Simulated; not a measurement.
Reactions of `CS[Si]SC`.

Program: an electronic-structure code. Geometries: PBE0-D4/def2-TZVP. ΔE: electronic, gas phase. CCSD(T)/CBS is the MP2 limit (def2-TZVPP, def2-QZVPP) plus CCSD(T) − MP2 in def2-TZVPP, frozen cores. This one scheme is used for every species, atoms too. No spin–orbit coupling; open shells (•) take unrestricted orbitals. Spin–orbit coupling would lower the free atoms: a little for C, S, Si. One conformer a species, not always the lowest.

Problem. Order these by ΔE at CCSD(T)/CBS, lowest first. (Estimate.)
A. `CS[Si]SC` → `[SiH3]S/C=C/S`
B. `CS[Si]SC` + `CC(N)S` → `CS[Si]S` + `CSC(C)N`
C. `CS[Si]SC` + NH₃ → `CS[Si]N` + CH₃SH
D. `CS[Si]SC` → `CC1(S)[SiH2]S1`
E. `CS[Si]SC` → 2 C• + 6 H• + 2 S• + Si•

Solution. B (-0.45 eV), C (-0.20 eV), D (+0.59 eV), A (+0.85 eV), E (+40.13 eV).

Largest T1 diagnostic: 0.015, for `CS[Si]SC`.

Wall times of runs on species here: CCSD(T)/def2-TZVPP single point (9 runs), 1.4 s to 7.8 min each. They ran on 2 to 4 threads of various AMD EPYC, Arm Neoverse and Intel Xeon processors (where recorded), plus one NVIDIA H100 GPU for one of the runs. Some shared hosts and GPUs; development build.
